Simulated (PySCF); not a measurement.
Choosing a molecule for a target property.

Species are written as SMILES; each is one conformer at its optimised geometry, gas phase, non-relativistic unless stated; the electronic structure was computed with PySCF and density fitting.

The conformers computed, where there is a choice (atom-mapped SMILES and torsion angles):
- `[CH2:1]=[N:2][SiH2:3][SiH2:4]/[CH:5]=[CH:6]/[C:7]#[N:8]`: C1–N2–Si3–Si4 112°, N2–Si3–Si4–C5 -8°, Si3–Si4–C5–C6 94°
- `[CH2:1]=[N:2][C@H:3]1[SiH2:4][C@@H:5]([C:6]#[N:7])[SiH2:8]1`: C1–N2–C3–Si4 129°
- `[CH3:1][C:2]#[C:3][SiH2:4][Si@@H:5]([NH2:6])[C:7]#[N:8]`: C3–Si4–Si5–N6 -36°, H–N6–Si5–Si4 35°, H–N6–Si5–Si4 178°
- `[N:1]#[C:2][C@@H:3]1[CH:4]=[C:5]1[N:6]([SiH3:7])[SiH3:8]`: C4–C5–N6–Si7 3°
- `[CH3:1][SiH2:2][C:3]([SiH3:4])([C:5]#[N:6])[C:7]#[N:8]`: C1–Si2–C3–Si4 61°
- `[CH3:1][NH:2][SiH2:3][C:4]#[C:5][SiH2:6][C:7]#[N:8]`: C1–N2–Si3–C4 176°
- `[CH3:1][CH2:2][CH2:3][C@@H:4]([F:5])[SiH2:6][OH:7]`: C1–C2–C3–C4 180°, C2–C3–C4–F5 64°, C3–C4–Si6–O7 -65°, H–O7–Si6–C4 -45°
- `[CH2:1]=[N:2][C@H:3]1[SiH2:4][C@H:5]([C:6]#[N:7])[SiH2:8]1`: C1–N2–C3–Si4 132°

Question: Wanted: static isotropic polarisability below 108 au (CAM-B3LYP/def2-SVPD) and lowest singlet excitation below 6.4 eV (TDDFT CAM-B3LYP/def2-SVPD), at GFN2-xTB geometries. Which candidate meets both?
A. `N#C[C@@H]1C=C1N([SiH3])[SiH3]`
B. `CC#C[SiH2][Si@@H](N)C#N`
C. `[C@H]1([SiH2][C@H](N=C)[SiH2]1)C#N`
D. `C=N[SiH2][SiH2]/C=C/C#N`
E. `C[SiH2]C([SiH3])(C#N)C#N`

Answer: A. Computed values:
```
                           species  static isotropic polarisability  lowest singlet excitation
          C[SiH2]C([SiH3])(C#N)C#N                         103.3 au                    6.87 eV
     N#C[C@@H]1C=C1N([SiH3])[SiH3]                         105.2 au                    5.75 eV
[C@H]1([SiH2][C@H](N=C)[SiH2]1)C#N                         110.0 au                    4.90 eV
           CC#C[SiH2][Si@@H](N)C#N                         111.6 au                    5.92 eV
           C=N[SiH2][SiH2]/C=C/C#N                         117.2 au                    3.97 eV
```

Question: Wanted: smallest rotational constant between 0.6 GHz and 1 GHz (GFN2-xTB) and lowest triplet excitation (Tamm–Dancoff) below 4.8 eV (TDA CAM-B3LYP/def2-SVPD), at GFN2-xTB geometries. Which candidate meets both?
A. `C[SiH2]C([SiH3])(C#N)C#N`
B. `C=N[C@H]1[SiH2][C@@H](C#N)[SiH2]1`
C. `C=N[SiH2][SiH2]/C=C/C#N`
D. `CC#C[SiH2][Si@@H](N)C#N`
E. `CN[SiH2]C#C[SiH2]C#N`
F. `CCC[C@@H](F)[SiH2]O`

Answer: B. Computed values:
| species | smallest rotational constant | lowest triplet excitation (Tamm–Dancoff) |
| --- | --- | --- |
| CN[SiH2]C#C[SiH2]C#N | 0.417 GHz | 4.69 eV |
| C=N[SiH2][SiH2]/C=C/C#N | 0.584 GHz | 3.38 eV |
| CC#C[SiH2][Si@@H](N)C#N | 0.653 GHz | 4.99 eV |
| C=N[C@H]1[SiH2][C@@H](C#N)[SiH2]1 | 0.781 GHz | 4.12 eV |
| CCC[C@@H](F)[SiH2]O | 0.900 GHz | 6.51 eV |
| C[SiH2]C([SiH3])(C#N)C#N | 1.101 GHz | 6.20 eV |

Question: Wanted: electronic spatial extent ⟨r²⟩ about the centre of nuclear charge between 1510 bohr² and 1900 bohr² (CAM-B3LYP/def2-SVPD) and HOMO energy above -8.3 eV (CAM-B3LYP/def2-SVPD), at GFN2-xTB geometries. Which candidate meets both?
A. `C=N[C@H]1[SiH2][C@@H](C#N)[SiH2]1`
B. `C[SiH2]C([SiH3])(C#N)C#N`
C. `C(C)#C[SiH2][Si@H](C#N)N`
D. `CN[SiH2]C#C[SiH2]C#N`
E. `C=N[SiH2][SiH2]/C=C/C#N`
F. `N#C[C@@H]1C=C1N([SiH3])[SiH3]`
G. `C(#N)[C@H]1[SiH2][C@H](N=C)[SiH2]1`

Answer: F. Computed values:
| species | electronic spatial extent ⟨r²⟩ about the centre of nuclear charge | HOMO energy |
| --- | --- | --- |
| C[SiH2]C([SiH3])(C#N)C#N | 1375 bohr² | -10.12 eV |
| C(#N)[C@H]1[SiH2][C@H](N=C)[SiH2]1 | 1508 bohr² | -9.05 eV |
| C=N[C@H]1[SiH2][C@@H](C#N)[SiH2]1 | 1518 bohr² | -8.90 eV |
| N#C[C@@H]1C=C1N([SiH3])[SiH3] | 1549 bohr² | -8.20 eV |
| C=N[SiH2][SiH2]/C=C/C#N | 1868 bohr² | -8.67 eV |
| C(C)#C[SiH2][Si@H](C#N)N | 1912 bohr² | -9.20 eV |
| CN[SiH2]C#C[SiH2]C#N | 2619 bohr² | -8.47 eV |

Question: Wanted: dipole moment between 4 D and 4.7 D (CAM-B3LYP/def2-SVPD) and HOMO–LUMO gap below 8.6 eV (CAM-B3LYP/def2-SVPD), at GFN2-xTB geometries. Which candidate meets both?
A. `C(C([SiH3])([SiH2]C)C#N)#N`
B. `C=N[SiH2][SiH2]/C=C/C#N`
C. `CN[SiH2]C#C[SiH2]C#N`
D. `C=N[C@H]1[SiH2][C@@H](C#N)[SiH2]1`
E. `CC#C[SiH2][Si@@H](N)C#N`
F. `N#C[C@@H]1C=C1N([SiH3])[SiH3]`
G. `F[C@H](CCC)[SiH2]O`

Answer: B. Computed values:
```
                          species  dipole moment  HOMO–LUMO gap
               F[C@H](CCC)[SiH2]O         1.12 D       10.19 eV
             CN[SiH2]C#C[SiH2]C#N         3.81 D        8.44 eV
          C=N[SiH2][SiH2]/C=C/C#N         4.23 D        7.82 eV
          CC#C[SiH2][Si@@H](N)C#N         4.38 D        9.20 eV
    N#C[C@@H]1C=C1N([SiH3])[SiH3]         5.05 D        8.70 eV
       C(C([SiH3])([SiH2]C)C#N)#N         5.31 D       10.46 eV
C=N[C@H]1[SiH2][C@@H](C#N)[SiH2]1         5.87 D        9.01 eV
```

Run times: 8 timed runs behind this (TDDFT CAM-B3LYP/def2-SVPD; inputs of 16 to 18 atoms) needed 80 s to 1.9 min of wall time each (median 1.8 min), on one thread of Arm Neoverse N1 or Arm Neoverse V1. The hosts were shared, so the times are rough.
